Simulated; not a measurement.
The numbers below are computed, except where a source is named.
At3+, 82 electrons, occupied as [Hg] 6p(up 2, down 0).

Code: a radial shooting solver on a logarithmic mesh with Libxc functionals. Model: scalar-relativistic Kohn-Sham, PBEsol, spin-polarised, spherical densities, finite nucleus; Fermi nuclear charge, rms radius 5.5391 fm.

Energy parts (eV):
| part | energy |
|---|---|
| total | -621833.34 |
| kinetic | 709835.93 |
| electron-nucleus | -1555365.08 |
| Hartree | 234695.15 |
| exchange-correlation | -10999.33 |

Orbitals (lengths in bohr, moments of r in powers of bohr; r(max) is where P^2 peaks; r(90%) holds 90 % of the orbital's charge):
orbital  occ.  eigenvalue (eV)  r(90%)      <r>   <1/r>    r(max)
1s up       1        -95855.69  0.0281  0.01529   107.2  0.009306
1s down     1        -95855.64  0.0281  0.01529   107.2  0.009306
2s up       1        -17404.86   0.100  0.06433   25.20   0.05435
2s down     1        -17404.84   0.100  0.06433   25.20   0.05435
2p up       3        -14816.12  0.0961  0.05883   21.86   0.04556
2p down     3        -14816.09  0.0961  0.05883   21.86   0.04556
3s up       1        -4269.590   0.244   0.1660   9.334    0.1533
3s down     1        -4269.559   0.244   0.1660   9.334    0.1533
3p up       3        -3534.757   0.252   0.1685   8.371    0.1542
3p down     3        -3534.723   0.252   0.1685   8.371    0.1542
3d up       5        -2817.386   0.237   0.1528   7.833    0.1257
3d down     5        -2817.354   0.237   0.1528   7.833    0.1257
4s up       1        -1028.401   0.520   0.3634   4.039    0.3435
4s down     1        -1028.351   0.520   0.3634   4.039    0.3435
4p up       3        -787.6044   0.562   0.3885   3.612    0.3637
4p down     3        -787.5510   0.562   0.3885   3.612    0.3637
4d up       5        -518.9558   0.604   0.4065   3.255    0.3685
4d down     5        -518.8960   0.604   0.4064   3.255    0.3685
4f up       7        -224.9796   0.657   0.4177   2.883    0.3273
4f down     7        -224.9135   0.657   0.4177   2.883    0.3273
5s up       1        -216.6474    1.12   0.7884   1.743    0.7358
5s down     1        -216.5090    1.12   0.7883   1.743    0.7358
5p up       3        -147.0530    1.28   0.8945   1.500    0.8192
5p down     3        -146.9068    1.28   0.8938   1.501    0.8193
5d up       5         -69.7367    1.66    1.117   1.174    0.9643
5d down     5         -69.3886    1.64    1.110   1.180    0.9635
6s up       1         -48.0530    2.63    1.852  0.6960     1.683
6s down     1         -46.4382    2.62    1.837  0.7048     1.666
6p up       2         -33.1677    3.21    2.246  0.5647     2.026
6p down     0         -31.2667    3.23    2.250  0.5661     2.010

The highest occupied level is 6p up at -33.168 eV. The density falls to 0.001 e/bohr^3 at r = 3.74 bohr. The electron density at the nucleus is 3.802e+06 e/bohr^3 (large components only).

Time and hardware: the run behind this needed 0.48 s on one thread (processor not recorded).
